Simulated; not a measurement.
Task: Species: Pa+. Configuration: [Rn] 5f0.5 6d1.5 7s2 (fractional occupations, a model configuration). All-electron calculation, scalar-relativistic Kohn-Sham, PBE, spin-unpolarised, spherical densities, finite nucleus; Fermi nuclear charge, rms radius 5.6995 fm. Program: a radial shooting solver on a logarithmic mesh with Libxc functionals. Some entries of the table are withheld. Estimate them.

orbital,occ.,eigenvalue (hartree),r(max) (bohr)
1s,2,-4149.094,0.008291
2s,2,(1),0.04913
2p,6,-645.1727,0.04184
3s,2,(2),0.1390
3p,6,-159.2308,0.1414
3d,10,-127.6861,0.1156
4s,2,-49.68259,(3)
4p,6,-38.03139,(4)
4d,10,-26.09092,0.3337
4f,14,-13.37151,0.2908
5s,2,-11.35305,0.6463
5p,6,-7.77164,0.7175
5d,10,-3.94061,0.8134
6s,2,-2.10661,1.370
6p,6,-1.21041,1.620
5f,0.5,-0.52560,1.080
7s,2,-0.38764,3.229
6d,1.5,-0.37591,2.241

Result: 
(1) 2s eigenvalue (hartree): -773.0631
(2) 3s eigenvalue (hartree): -194.8574
(3) 4s r(max) (bohr): 0.3097
(4) 4p r(max) (bohr): 0.3304

Timing: the run behind this took 0.2 s (wall time) on one thread (processor not recorded).
